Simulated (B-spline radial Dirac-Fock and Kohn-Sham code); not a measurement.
# Electron momentum distribution of Th⁴⁺: Compton profiles

System: the Th⁴⁺ ion in the configuration [Xe] 4f14 5d10 6s2 6p6.

Level of theory: the impulse approximation on Dirac-Fock orbitals of the configuration average with a finite nucleus; an atomic code on a B-spline grid. pz is in atomic units of momentum; subshell profiles are per electron, for a selection of subshells; open shells are spread over both j values by their weights.

```
  pz  J total   J 3d5/2   J 4p1/2   J 5d3/2   J 6p3/2
   0    9.510    0.0259    0.0752     0.152     0.425
 0.1    9.489    0.0259    0.0752     0.152     0.425
0.14    9.469    0.0259    0.0752     0.152     0.425
0.19    9.433    0.0259    0.0752     0.152     0.424
0.26    9.363    0.0259    0.0752     0.152     0.423
0.35    9.235    0.0259    0.0752     0.152     0.417
0.48    8.970    0.0259    0.0752     0.152     0.399
0.66    8.459    0.0259    0.0752     0.152     0.353
 0.9    7.618    0.0259    0.0751     0.152     0.259
 1.2    6.610    0.0259    0.0750     0.150     0.139
 1.7    5.513    0.0259    0.0743     0.139    0.0381
 2.3    4.698    0.0259    0.0724     0.112    0.0244
 3.2    3.578    0.0259    0.0666    0.0612    0.0165
 4.4    2.658    0.0258    0.0534    0.0181   0.00384
   6    2.076    0.0257    0.0322   0.00585   0.00223
 8.2    1.440    0.0249    0.0121   0.00511   0.00114
  11   0.8951    0.0226   0.00540   0.00212  0.000260
  15   0.5188    0.0172   0.00485  0.000461  0.000205
  21   0.2677   0.00896   0.00183  0.000361  6.01e-05
  29   0.1290   0.00297  0.000360  0.000186  1.50e-05
  39  0.06083  0.000695  0.000293  5.14e-05  1.31e-05
```

J(0) = 9.510. The 6p3/2 subshell gives the largest part, 18 %.

Mean momentum ⟨p⟩ by subshell (a.u.): 1s1/2 107, 2s1/2 38.0, 2p1/2 49.4, 2p3/2 40.3, 3s1/2 18.9, 3p1/2 22.5, 3p3/2 19.8, 3d3/2 23.8, 3d5/2 22.9, 4s1/2 10.1, 4p1/2 11.3, 4p3/2 10.2, 4d3/2 11.4, 4d5/2 11.1, 4f5/2 12.0, 4f7/2 11.9, 5s1/2 4.91, 5p1/2 5.28, 5p3/2 4.76, 5d3/2 4.79, 5d5/2 4.63, 6s1/2 2.14, 6p1/2 2.21, 6p3/2 1.98.

Values without a named source are computed, but for edge energies of neutral atoms, which are taken from tables.
